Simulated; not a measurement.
Results of a calculation; reference values are marked as such.
Correlation energies from several functionals, in hartree. Species: Al+ [Ne] 3s2; Og [Rn] 5f14 6d10 7s2 7p6. Level of theory: non-relativistic Kohn-Sham, exchange-only LDA, spin-polarised, spherical densities, point nucleus (a radial shooting solver on a logarithmic mesh with Libxc functionals). Every spin shell is full or empty, so the densities are truly spherical. Functionals are evaluated on that one density, not self-consistently.

functional       Al+       Og
PW92        -0.92940  -12.883
VWN5        -0.93379  -12.931
PZ          -0.92699  -12.904
Wigner      -0.61549  -6.4039
PBEsol      -0.49926  -8.7195
LYP         -0.48121  -6.5797
OP (B88)    -0.46271  -6.4961
TPSS        -0.42598  -7.8480
SCAN        -0.42564  -7.9073
B95         -0.49387  -9.8514
Tao-Mo      -0.38138  -7.7174

Time and hardware: of two timed runs behind this, the shorter took 0.16 s of wall time and the longer 0.52 s, on one thread (processor not recorded).
